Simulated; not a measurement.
All-electron atom: Th XIV in [Kr] 4d10 4f14 5s2 5p(1/2: 2, 3/2: 3) 5d10 (not the ground configuration). All-electron calculation, Dirac Kohn-Sham, PBE, spin-unpolarised, spherical densities, finite nucleus; Fermi nuclear charge, rms radius 5.7848 fm. Program: a radial shooting solver on a logarithmic mesh with Libxc functionals.

Radial electron density D(r) = 4 pi r^2 rho(r):

```
   r/bohr * D(r) (the largest magnitude, 170, reaches the edge; | marks zero)
 0.001097 |      *
  0.00144 |          *
 0.001875 |              *
 0.002461 |                   *
  0.00323 |                         *
  0.00424 |                                *
 0.005566 |                                      *
 0.007306 |                                          *
 0.009589 |                                           *
  0.01259 |                                         *
  0.01639 |                                       *
  0.02151 |                                       *
  0.02824 |                                             *
  0.03706 |                                                     *
  0.04865 |                                                      *
  0.06386 |                                               *
  0.08382 |                                             *
     0.11 |                                                    *
   0.1433 |                                                 *
    0.188 |                                  *
   0.2468 |                                  *
    0.324 |                                     *
   0.4252 |                        *
   0.5582 |            *
   0.7326 |          *
   0.9616 |      *
    1.252 | *
    1.644 *
    2.157 *
    2.832 *
```

D(r) has 4 maxima, at r = 0.00921, 0.0435, 0.121, 0.304 bohr, and minima at 0.0186, 0.0768, 0.217 bohr, inside which lie 2.06, 10.93, 30.25 electrons.

Timing: the run behind this took 0.15 s on one thread (processor not recorded).
